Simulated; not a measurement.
Consider the isomerisation: `CO[SiH](N)F` → `NC(F)[SiH2]O`.

Calculated with an electronic-structure code (gas phase, PBE0-D4/def2-TZVP geometries, no zero-point term in ΔE). CCSD(T)/CBS adds triple-zeta CCSD(T) − MP2 to the extrapolated MP2 energy (def2 sets, frozen cores). DFT in def2-TZVPP. B3LYP here is the variant with VWN-RPA as its local correlation; programs differ in this. Each species was taken in one conformer, which may not be the lowest.

`CO[SiH](N)F`:

Cartesian coordinates in Å:
```
C 0.109 1.891 -0.242
O 0.254 0.528 -0.577
Si -0.383 -0.710 0.262
N 0.402 -2.104 -0.269
F -0.174 -0.372 1.815
H 0.363 2.076 0.806
H -0.915 2.235 -0.423
H 0.784 2.469 -0.875
H -1.844 -0.869 0.110
H 0.017 -3.021 -0.128
H 1.386 -2.122 -0.478
```

`NC(F)[SiH2]O`:

Cartesian coordinates in Å:
```
N -1.273 -0.822 -0.730
C -0.673 -0.397 0.462
F -1.551 0.381 1.281
Si 0.841 0.703 0.160
O 2.040 -0.279 -0.392
H -2.057 -1.446 -0.598
H -1.524 -0.067 -1.353
H -0.418 -1.270 1.069
H 0.458 1.737 -0.844
H 1.236 1.376 1.425
H 2.922 0.084 -0.480
```

CCSD(T)/CBS gives +68.0 kcal/mol.

Question: Another level gave +65.7 kcal/mol. Which?
A. CCSD/def2-TZVPP
B. PBE0-D4/def2-TZVPP
C. B3LYP/def2-TZVPP
D. CCSD(T)/def2-TZVPP

Answer: C. B3LYP 65.7, PBE0-D4 63.5, CCSD(T)/def2-TZVPP 67.3, CCSD/def2-TZVPP 68.3 kcal/mol.

Largest T1 diagnostic among the species: 0.012.

From PBE to PBE0 (25 % exact exchange), in def2-TZVPP and without D4, ΔE moves by +3.4 kcal/mol. In def2-TZVPP, CCSD(T) changes the Hartree–Fock value by −4.8 kcal/mol (the triples alone add −1.0 kcal/mol) and MP2 changes it by −2.7 kcal/mol.

CCSD(T)/CBS has its own doubt, a few kJ/mol and more with outer-core shells, so smaller differences from it don't rank the levels.

Wall-clock times of runs on species here (11 atoms): PBE0-D4/def2-TZVPP single point (2 runs), 1.5 to 2.7 s each; PBE0-D4/def2-TZVP relaxation (2 runs), 30 to 33 s each; PBE0-D4/def2-TZVP vibrational analysis, 87 s; CCSD(T)/def2-TZVPP single point (2 runs), 45 s to 2.8 min each. They ran on 4 threads of Arm Neoverse V1 (where recorded). Some hosts were shared, and the program was a development build.
